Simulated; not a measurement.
Spin polarisation of the 6p3 shell in the polonium ion Po+. Start: [Hg] 6p(up 1.5, down 1.5); electrons of 6p are moved from spin down to spin up, other shells keep equal spins. All-electron calculation, scalar-relativistic Kohn-Sham, PBEsol, spin-polarised, spherical densities, finite nucleus; Fermi nuclear charge, rms radius of each element as measured or else 0.836 A^(1/3) + 0.57 fm. Program: a radial shooting solver on a logarithmic mesh with Libxc functionals.

| moment (Bohr magnetons) | E - E(0) (eV) | e(6p up) (eV) | e(6p down) (eV) | 6s down minus up (eV) | 5d down minus up (eV) |
|---|---|---|---|---|---|
| 0 | 0.000 | -13.020 | -13.020 | 0.000 | 0.000 |
| 0.75 | -0.099 | -13.266 | -12.736 | 0.448 | 0.093 |
| 1.5 | -0.398 | -13.478 | -12.409 | 0.903 | 0.187 |
| 2.25 | -0.903 | -13.658 | -12.035 | 1.372 | 0.283 |
| 3 | -1.617 | -13.807 | -11.613 | 1.853 | 0.384 |

At moment 3 the spin-polarisation energy is -1.617 eV and the 6p exchange splitting 2.193 eV, that is 0.731 eV per Bohr magneton; E = -I m^2/4 would give I = 0.719 eV.

Timing: 5 timed runs behind this took 0.31 to 0.32 s of wall time each (median 0.32 s), on one thread (processor not recorded).
